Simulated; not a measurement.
The numbers below are computed, except where a source is named.
Neutral radon, 86 electrons, occupied as [Hg] 6p5.5 6d0.5 (fractional occupations, a model configuration). Level of theory: Dirac Kohn-Sham, PBE, spin-unpolarised, spherical densities, finite nucleus; open shells are shared between the two j in proportion to 2j + 1; Fermi nuclear charge, rms radius 5.6915 fm (a radial shooting solver on a logarithmic mesh with Libxc functionals).

Normalised radial functions P(r) = r R(r) (large component), r in bohr:

```
   r/bohr * 5d5/2, o 7p1/2, + 6d5/2 (the largest magnitude, 1.09, reaches the edge; | marks zero, & curves that meet)
0.0009955                             &
 0.001688                             &
 0.002885                             &
 0.004892                             &
 0.008361                             &
  0.01429                             &
  0.02423                             +&
  0.04141                             &   *
  0.07078                             o+       *
     0.12                            o|+       *
   0.2051                       *     +o
   0.3478                *           +|o
   0.5944                           o |+          *
    1.016                             o+                         *
    1.723                            +|  o        *
    2.944                         +  o|*
    5.032                       o+    *
    8.532                     o +     *
    14.58                       +o    *
    24.72                           +o*
    42.26                             &
```

5d5/2: eigenvalue -47.283 eV, 2 radial nodes at r = 0.174, 0.486 bohr, <r> = 1.09 bohr, 90 % of the charge inside 1.62 bohr. 7p1/2 (empty): eigenvalue -0.885 eV, 5 radial nodes at r = 0.0585, 0.172, 0.406, 0.952, 2.73 bohr, <r> = 9.91 bohr, 90 % of the charge inside 15.1 bohr. 6d5/2: eigenvalue -0.410 eV, 3 radial nodes at r = 0.173, 0.476, 1.37 bohr, <r> = 12.1 bohr, 90 % of the charge inside 19.2 bohr.

Cost: the run behind this took 0.32 s of wall time on one thread (processor not recorded).
